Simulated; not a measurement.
Question: The mean radii <r> (bohr) of the occupied orbitals of an atom or ion are listed with their occupations. Calculated with a radial shooting solver on a logarithmic mesh with Libxc functionals: scalar-relativistic Kohn-Sham, BLYP, spin-polarised, spherical densities, finite nucleus; Fermi nuclear charge, rms radius of each element as measured or else 0.836 A^(1/3) + 0.57 fm.

| orbital | occ. | <r> |
|---|---|---|
| 1s up | 1 | 0.01504 |
| 1s down | 1 | 0.01504 |
| 2s up | 1 | 0.06314 |
| 2s down | 1 | 0.06314 |
| 2p up | 3 | 0.05785 |
| 2p down | 3 | 0.05785 |
| 3s up | 1 | 0.1604 |
| 3s down | 1 | 0.1603 |
| 3p up | 3 | 0.1621 |
| 3p down | 3 | 0.1621 |
| 3d up | 5 | 0.1462 |
| 3d down | 5 | 0.1462 |
| 4s up | 1 | 0.3166 |
| 4s down | 1 | 0.3164 |
| 4p up | 1 | 0.3272 |

Name the element and its charge. Open shells, if any, are filled with parallel spins first.

Answer: Z = 86, radon, charge +55: Rn55+ in [Ar] 3d10 4s2 4p1. The 1s radius gives Z: for a bare nucleus <r> = (2 gamma + 1)/(2Z) with gamma = sqrt(1 - (Z/c)^2), 0.01487 bohr for Z = 86, and screening makes it slightly larger (0.01504 here). The occupations add up to 31, and the charge is Z minus that.

Timing: the run behind this took 0.16 s of wall time on one thread (processor not recorded).
